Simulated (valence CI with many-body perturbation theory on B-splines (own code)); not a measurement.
At21+: E2, M1 decay

Method: valence CI with perturbative core correlation (CI+MBPT): four valence electrons over a frozen Dirac-Fock core [Kr] 4d10 4f14, a basis of 11 s, 11 p, 10 d, 8 f, 5 g, 2 h functions for each j, with the one-electron correlation potential Σ1, the two-electron term Σ2, the three-electron term Σ3, Breit, model QED; selected CI, second order for the rest, scaled by the run's own slope (own B-spline code, finite nucleus).

No measured levels were compared; by estimate levels hold to about 250 cm⁻¹ or 0.2 % of their energy and the worst to 1 %, as in measured heavy ions of charge 2 to 7. The list stops below the first excitations out of the core.

Lines 1 to 8 of 8 in falling wavelength, among levels below 678670 cm⁻¹, chosen from the decays that carry over 1 % of a level's rate. Wavelengths and rates use the calculated energies, so an error of 1000 cm⁻¹ moves a line at 324.9 Å by 0.32 % and its rate by three times that or more. Electric multipoles are in the length gauge, E1 and E2 with the static RPA response of the core. Weak lines are less certain than strong ones. Lines between different terms over intervals too small for the method are left out, as are lines whose strength nearly cancels.

Levels are named by their leading jj configuration (3d3/2^4 stands for four electrons in 3d with j = 3/2), which in mixed levels can hold well under half, so a name can repeat and another be missing.

| λ vac (Å) | Upper | Lower | Type | A (s⁻¹) | Branch % |
| --- | --- | --- | --- | --- | --- |
| 340.2 | (5s^2 5p1/2 5p3/2) J=1 | (5s^2 5p1/2^2) J=0 | M1 | 3.15e+05 | 100.0 |
| 324.9 | (5s^2 5p3/2^2) J=2 | (5s^2 5p1/2 5p3/2) J=2 | M1 | 2.67e+05 | 44.0 |
| 324.9 | (5s^2 5p3/2^2) J=2 | (5s^2 5p1/2 5p3/2) J=2 | E2 | 3.85e+04 | 6.3 |
| 320.9 | (5s^2 5p1/2 5p3/2) J=2 | (5s^2 5p1/2^2) J=0 | E2 | 2.06e+04 | 99.9 |
| 307.2 | (5s^2 5p3/2^2) J=2 | (5s^2 5p1/2 5p3/2) J=1 | M1 | 2.81e+05 | 46.4 |
| 307.2 | (5s^2 5p3/2^2) J=2 | (5s^2 5p1/2 5p3/2) J=1 | E2 | 1.95e+04 | 3.2 |
| 288.5 | (5s^2 5p3/2^2) J=0 | (5s^2 5p1/2 5p3/2) J=2 | E2 | 9.19e+04 | 11.3 |
| 274.5 | (5s^2 5p3/2^2) J=0 | (5s^2 5p1/2 5p3/2) J=1 | M1 | 7.23e+05 | 88.7 |

Cost: the calculation behind this needed 2.3 min (wall time) on one thread of Intel Xeon Platinum 8259CL (Skylake/Cascade Lake). The host was shared with other jobs, which can slow a run.
